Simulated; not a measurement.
Results of a calculation; reference values are marked as such.
Question: Neutral hassium: order these configurations by energy. Code: a radial shooting solver on a logarithmic mesh with Libxc functionals. Model: scalar-relativistic Kohn-Sham, LDA (Slater exchange, Perdew-Wang correlation), spin-polarised, spherical densities, finite nucleus; Fermi nuclear charge, rms radius of each element as measured or else 0.836 A^(1/3) + 0.57 fm. Open shells are filled with parallel spins first. [Rn] 5f14 6d5 7s2 7p1; [Rn] 5f14 6d6 7s1 7p1; [Rn] 5f14 6d6 7s2; [Rn] 5f14 6d7 7s1.

Answer: From the lowest, in eV above it: [Rn] 5f14 6d6 7s2 0.000; [Rn] 5f14 6d7 7s1 2.852; [Rn] 5f14 6d5 7s2 7p1 3.280; [Rn] 5f14 6d6 7s1 7p1 5.422.

Time and hardware: 4 timed runs behind this took 0.48 to 6.1 s of wall time each, on one thread (processor not recorded).
